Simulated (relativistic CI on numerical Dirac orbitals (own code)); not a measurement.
**At²⁹⁺: computed level list**

Computed by Dirac-Coulomb-Breit CI, orbitals from a KLI potential per configuration, model QED (radiative potential, 1s self-energy scaled to tabulated hydrogen-like ionisation energies), unscaled Slater integrals (own radial code, finite nucleus).

Configurations in the expansion (outside the closed core [Ar] 3d10): 4s2 4p6 4d10 4f10, 4s2 4p6 4d10 4f9 5s, 4s2 4p6 4d9 4f11, 4s2 4p6 4d10 4f8 5s2, 4s2 4p6 4d8 4f12, 4s2 4p5 4d10 4f11, 4s 4p6 4d10 4f11, 4s2 4p6 4d10 4f9 6s, 4s2 4p4 4d10 4f12, 4p6 4d10 4f12, 4s 4p6 4d9 4f12, 4s 4p5 4d10 4f12. Levels of other configurations are missing.

The lowest level is 4s2 4p6 4d10 4f10 5I_8, with 71 % of that term; Hund's rules for 4s2 4p6 4d10 4f10 give 5I with J = 8, in agreement.

```tsv
No.	Configuration	Term	J	E (eV)	%	Next component (%)	Landé g	jj configuration (%)
1	4s2 4p6 4d10 4f10	5I	8	0.0000	71	25 3K	1.206	4f7/2^4 (85)
2	4s2 4p6 4d10 4f10	3G	5	4.8908	45	26 5F	1.195	4f7/2^4 (90)
3	4s2 4p6 4d10 4f10	3D	2	5.8227	30	24 3P	1.232	4f7/2^4 (96)
4	4s2 4p6 4d10 4f10	5I	7	5.9637	87	12 3K	1.153	4f5/2^5 4f7/2^5 (90)
5	4s2 4p6 4d10 4f10	3H	6	6.6011	42	34 5I	1.139	4f7/2^4 (61)
6	4s2 4p6 4d10 4f10	3F	4	8.3665	39	33 5F	1.191	4f7/2^4 (74)
7	4s2 4p6 4d10 4f10	3F	4	9.1261	26	22 3H	1.013	4f7/2^4 (64)
8	4s2 4p6 4d10 4f10	3K	8	9.7006	34	24 5I	1.094	4f5/2^5 4f7/2^5 (76)
9	4s2 4p6 4d10 4f10	5I	5	9.9873	39	29 5F	1.086	4f5/2^5 4f7/2^5 (82)
10	4s2 4p6 4d10 4f10	5S	2	10.8677	43	15 3P	1.515	4f5/2^5 4f7/2^5 (61)
11	4s2 4p6 4d10 4f10	5G	6	10.9409	58	33 5I	1.224	4f5/2^5 4f7/2^5 (59)
12	4s2 4p6 4d10 4f10	3G	4	11.0535	33	19 5F	1.095	4f5/2^5 4f7/2^5 (82)
13	4s2 4p6 4d10 4f10	5F	3	11.6360	58	23 3D	1.234	4f5/2^5 4f7/2^5 (92)
14	4s2 4p6 4d10 4f10	3D	1	11.8437	49	36 5F	0.466	4f5/2^5 4f7/2^5 (96)
15	4s2 4p6 4d10 4f10	5G	5	12.6371	40	31 5F	1.248	4f5/2^5 4f7/2^5 (76)
16	4s2 4p6 4d10 4f10	3L	9	12.8218	83	17 3M	1.090	4f5/2^5 4f7/2^5 (99)
17	4s2 4p6 4d10 4f10	3F	2	13.0268	45	19 1D	0.904	4f5/2^5 4f7/2^5 (65)
18	4s2 4p6 4d10 4f10	3K	7	13.5020	47	29 3I	1.035	4f5/2^5 4f7/2^5 (79)
19	4s2 4p6 4d10 4f10	5I	4	14.0402	26	25 5D	1.087	4f5/2^5 4f7/2^5 (56)
20	4s2 4p6 4d10 4f10	3F	3	14.3545	37	34 5G	1.051	4f5/2^5 4f7/2^5 (92)
21	4s2 4p6 4d10 4f10	3H	6	15.0268	48	20 5I	1.104	4f5/2^4 4f7/2^6 (59)
22	4s2 4p6 4d10 4f10	3M	10	15.1240	91	9 1N	1.087	4f5/2^5 4f7/2^5 (93)
23	4s2 4p6 4d10 4f10	3K	6	15.9757	30	26 1I	1.008	4f5/2^5 4f7/2^5 (64)
24	4s2 4p6 4d10 4f10	5G	5	16.0819	27	23 5I	1.046	4f5/2^5 4f7/2^5 (49)
25	4s2 4p6 4d10 4f10	3F	3	16.5167	35	32 5D	1.252	4f5/2^5 4f7/2^5 (81)
26	4s2 4p6 4d10 4f10	3P	0	17.0529	73	20 5D		4f7/2^4 (40)
27	4s2 4p6 4d10 4f10	5F	2	17.2372	49	18 3P	1.184	4f5/2^4 4f7/2^6 (60)
28	4s2 4p6 4d10 4f10	3G	5	17.5195	29	22 3I	1.065	4f5/2^5 4f7/2^5 (51)
29	4s2 4p6 4d10 4f10	1L	8	17.6134	45	32 3L	1.010	4f5/2^5 4f7/2^5 (63)
30	4s2 4p6 4d10 4f10	1G	4	17.7176	41	20 3H	1.012	4f5/2^5 4f7/2^5 (71)
31	4s2 4p6 4d10 4f10	3I	6	18.1198	43	21 1I	1.035	4f5/2^5 4f7/2^5 (61)
32	4s2 4p6 4d10 4f10	3P	1	18.2567	66	22 5F	1.147	4f5/2^4 4f7/2^6 (60)
33	4s2 4p6 4d10 4f10	3I	7	18.4472	36	34 1K	1.062	4f5/2^5 4f7/2^5 (48)
34	4s2 4p6 4d10 4f10	3G	3	18.5519	39	20 3F	0.980	4f5/2^4 4f7/2^6 (82)
35	4s2 4p6 4d10 4f10	1D	2	18.7894	33	19 5F	0.933	4f5/2^4 4f7/2^6 (59)
36	4s2 4p6 4d10 4f10	3H	4	18.8333	22	21 1G	1.041	4f5/2^4 4f7/2^6 (49)
37	4s2 4p6 4d10 4f10	3K	8	18.8615	32	31 3L	1.017	4f5/2^4 4f7/2^6 (88)
38	4s2 4p6 4d10 4f10	3F	2	19.5859	50	13 5D	1.016	4f5/2^5 4f7/2^5 (48)
39	4s2 4p6 4d10 4f10	5G	4	20.2065	61	23 3F	1.173	4f5/2^4 4f7/2^6 (92)
40	4s2 4p6 4d10 4f10	5G	2	20.2127	30	26 1D	1.054	4f5/2^4 4f7/2^6 (83)
41	4s2 4p6 4d10 4f10	3G	4	20.2770	27	24 5D	1.141	4f5/2^4 4f7/2^6 (58)
42	4s2 4p6 4d10 4f10	3L	7	20.3905	38	34 3I	0.999	4f5/2^4 4f7/2^6 (61)
43	4s2 4p6 4d10 4f10	5D	1	20.8492	62	19 3P	1.241	4f5/2^5 4f7/2^5 (51)
44	4s2 4p6 4d10 4f10	3F	3	21.0739	33	26 3G	1.078	4f5/2^5 4f7/2^5 (58)
45	4s2 4p6 4d10 4f10	3M	9	21.0906	83	17 3L	1.024	4f5/2^4 4f7/2^6 (99)
46	4s2 4p6 4d10 4f10	3H	6	21.4056	44	42 3K	1.017	4f5/2^4 4f7/2^6 (67)
47	4s2 4p6 4d10 4f10	3P	0	21.7672	51	46 5D		4f5/2^4 4f7/2^6 (84)
48	4s2 4p6 4d10 4f10	3G	4	21.8108	35	22 3H	1.015	4f5/2^5 4f7/2^5 (61)
49	4s2 4p6 4d10 4f10	3H	5	21.8508	55	20 3G	1.049	4f5/2^5 4f7/2^5 (71)
50	4s2 4p6 4d10 4f10	5D	3	22.8594	41	31 3G	1.142	4f5/2^4 4f7/2^6 (73)
51	4s2 4p6 4d10 4f10	3F	2	23.2257	42	24 5D	0.994	4f5/2^4 4f7/2^6 (61)
52	4s2 4p6 4d10 4f10	3H	5	23.3720	42	36 3I	0.995	4f5/2^4 4f7/2^6 (81)
53	4s2 4p6 4d10 4f10	3K	7	23.4430	54	29 3L	0.991	4f5/2^4 4f7/2^6 (44)
54	4s2 4p6 4d10 4f10	3H	5	23.6755	37	20 3G	1.044	4f5/2^3 4f7/2^7 (53)
55	4s2 4p6 4d10 4f10	3F	4	23.9152	47	27 3H	1.045	4f5/2^4 4f7/2^6 (59)
56	4s2 4p6 4d10 4f10	3K	8	24.1477	50	41 1L	1.060	4f5/2^4 4f7/2^6 (61)
57	4s2 4p6 4d10 4f10	3G	3	24.9617	54	30 3F	0.901	4f5/2^4 4f7/2^6 (50)
58	4s2 4p6 4d10 4f10	3I	6	24.9680	45	31 3H	1.063	4f5/2^4 4f7/2^6 (72)
59	4s2 4p6 4d10 4f10	3P	2	25.4935	36	20 5D	1.220	4f5/2^4 4f7/2^6 (75)
60	4s2 4p6 4d10 4f10	3D	1	25.9493	49	27 5F	0.601	4f5/2^3 4f7/2^7 (89)
61	4s2 4p6 4d10 4f10	3M	8	26.3576	43	27 1L	0.976	4f5/2^4 4f7/2^6 (53)
62	4s2 4p6 4d10 4f10	3H	5	26.5125	53	29 3G	1.076	4f5/2^4 4f7/2^6 (65)
63	4s2 4p6 4d10 4f10	3H	4	26.6101	37	27 3F	1.047	4f5/2^4 4f7/2^6 (72)
64	4s2 4p6 4d10 4f10	1N	10	26.6661	91	9 3M	1.005	4f5/2^4 4f7/2^6 (93)
65	4s2 4p6 4d10 4f10	1D	2	26.9016	36	23 3D	0.883	4f5/2^3 4f7/2^7 (65)
66	4s2 4p6 4d10 4f10	1I	6	26.9729	45	26 3H	1.031	4f5/2^5 4f7/2^5 (46)
67	4s2 4p6 4d10 4f10	3F	3	27.4969	55	13 3G	1.056	4f5/2^3 4f7/2^7 (60)
68	4s2 4p6 4d10 4f10	3K	6	27.7962	59	34 3H	0.982	4f5/2^4 4f7/2^6 (89)
69	4s2 4p6 4d10 4f10	3G	4	27.9259	55	13 1G	1.028	4f5/2^5 4f7/2^5 (52)
70	4s2 4p6 4d10 4f10	3H	4	28.1633	43	24 1G	0.952	4f5/2^4 4f7/2^6 (79)
```

Energies count from the lowest computed level. Filled j subshells are mostly left out of the jj labels.

The mean weight of the leading LS term, summed over parents, in these 70 levels is 47 %, and that of the leading jj configuration (from the same eigenvectors) 70 %, so jj coupling describes them better and the LS labels are nominal.

At this charge energies of transitions that change n are usually good to better than 1 %, and those within a shell (Δn = 0) to a few per cent. Terms inside the open d or f shell come out 10 to 20 % too wide with unscaled integrals.

LS names give the leading component of a level, which can be under half, so a name can repeat, a term be missing and a line seem to break the LS rules.

The run behind this took 2.7 s (wall time) on one thread (processor not recorded).
